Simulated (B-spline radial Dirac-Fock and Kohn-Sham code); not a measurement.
Relativistic shifts of the levels of Am²⁶⁺

System: Am²⁶⁺ in the configuration [Xe] 4f14 5d1.

Both columns are ΔSCF binding energies of the configuration average from a radial B-spline solver: non-relativistic Hartree-Fock with a point nucleus, and Dirac-Fock with a finite nucleus and the Coulomb interaction alone, averaged over the two j levels with weights 2j+1.

| shell | Hartree-Fock (eV) | Dirac-Fock (eV) | shift (eV) | shift (%) |
| --- | --- | --- | --- | --- |
| 1s | 108694.8 | 126498.4 | +17803.59 | +16.38 |
| 2s | 19683.4 | 24631.5 | +4948.04 | +25.14 |
| 2p | 19060.7 | 20774.4 | +1713.68 | +8.99 |
| 3s | 5569.5 | 6854.9 | +1285.41 | +23.08 |
| 3p | 5264.3 | 5761.6 | +497.34 | +9.45 |
| 3d | 4700.4 | 4674.2 | -26.16 | -0.56 |
| 4s | 1942.0 | 2302.9 | +360.89 | +18.58 |
| 4p | 1797.8 | 1933.8 | +136.06 | +7.57 |
| 4d | 1529.7 | 1522.0 | -7.71 | -0.50 |
| 4f | 1159.9 | 1120.1 | -39.86 | -3.44 |
| 5s | 879.2 | 987.5 | +108.30 | +12.32 |
| 5p | 811.5 | 851.3 | +39.81 | +4.91 |
| 5d | 705.0 | 702.8 | -2.19 | -0.31 |

Relativity binds 1s, 2s, 2p, 3s, 3p, 4s, 4p, 5s, 5p more strongly, among those listed most of all 2s in relative terms, and 3d, 4d, 4f, 5d more weakly, because the contracted s and p shells screen the nucleus better.

Values without a named source are computed, but for edge energies of neutral atoms, which are taken from tables.
